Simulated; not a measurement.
Values are calculated unless marked as measured or tabulated.
Charge is removed step by step from the 4f down level of the astatine ion At+, starting from [Xe] 4f(up 7, down 7) 5d10 6s2 6p4. Code: a radial shooting solver on a logarithmic mesh with Libxc functionals. Model: scalar-relativistic Kohn-Sham, BLYP, spin-polarised, spherical densities, point nucleus; open shells are filled with parallel spins first (spin-orbit coupling, left out, can overturn this in heavy ions).

removed (e)  E - E(0) (eV)  eigenvalue (eV)  E minus straight line (eV)
0                    0.000          -203.15                       0.000
0.125               25.630          -206.98                      -1.715
0.25                51.741          -210.85                      -2.949
0.375               78.339          -214.76                      -3.696
0.5                 105.43          -218.70                      -3.954
0.625               133.01          -222.68                      -3.718
0.75                161.09          -226.68                      -2.982
0.875               189.67          -230.72                      -1.744
1                   218.76          -234.80                       0.000

Removing the whole electron costs 218.76 eV by Delta-SCF, against 203.15 eV from minus the eigenvalue at the starting occupation. Slater's transition state (half an electron removed) gives 218.70 eV. Integrating minus the eigenvalue over the occupation (Janak's theorem) gives 218.79 eV. In this scalar-relativistic scheme the density is built from large components alone, so the theorem holds only approximately. The mean slope of the eigenvalue, de/dn, is 31.6 eV per electron.

Timing: 9 timed runs behind this took 0.42 to 0.44 s of wall time each (median 0.43 s), on one thread (processor not recorded).
